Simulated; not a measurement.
Reactions of `CSC[SeH]`.

Gas-phase electronic energies from the program, PBE0-D4/def2-TZVP geometries. CBS: MP2 limit from def2 TZ/QZ plus the TZ coupled-cluster correction, frozen cores. This one scheme is used for every species. Functionals use def2-TZVPP. B3LYP here is the variant with VWN-RPA as its local correlation; programs differ in this. For Ge, Se outer-core shells are correlated without core-valence functions, which leaves a few kJ/mol of doubt a bond. Scalar relativity is left out up to krypton. One conformer a species, not always the lowest.

| reaction | B2PLYP (kJ/mol) | B3LYP-D4 (kJ/mol) | CCSD(T)/CBS(def2) (kJ/mol) |
| --- | --- | --- | --- |
| `CSC[SeH]` + H₂O → `OC[SeH]` + CH₃SH | 40 | 42 | 53 |
| `CSC[SeH]` + `[SiH3]P` → `P[SiH2][SeH]` + `CSC` | -104 | -103 | -106 |
| `CSC[SeH]` + `C[O][GeH3]` → `C[O][GeH2][SeH]` + `CSC` | -114 | -113 | -112 |
| `CSC[SeH]` + `C1=NCO1` → `[SeH]C1=NCO1` + `CSC` | -14 | -13 | -8 |
| `CSC[SeH]` + `O[SiH2][SiH3]` → `O[SiH2][SiH2][SeH]` + `CSC` | -107 | -108 | -110 |
| `CSC[SeH]` + `[CH3][GeH]([F])[Cl]` → `[CH3][GeH]([Cl])[SeH]` + `CSCF` | 43 | 38 | 45 |
| `CSC[SeH]` + CH₃OH → `COCSC` + H₂Se | 15 | 13 | 20 |
| `CSC[SeH]` + `C1OCS1` → `[SeH]C1OCS1` + `CSC` | -12 | -13 | -11 |
| `CSC[SeH]` + `C[SiH2]F` → `C[SiH](F)[SeH]` + `CSC` | -111 | -110 | -112 |

Largest T1 diagnostic: 0.015, for `C1=NCO1`.

Wall-clock times of runs on species here (3 to 13 atoms): PBE0-D4/def2-TZVPP single point (23 runs), 0.2 to 7 s each; PBE0-D4/def2-TZVP vibrational analysis (18 runs), 0.8 s to 3.2 min each. They ran on 2 to 4 threads of various AMD EPYC, Arm Neoverse and Intel Xeon processors (where recorded). Some hosts were shared, and the program was a development build.
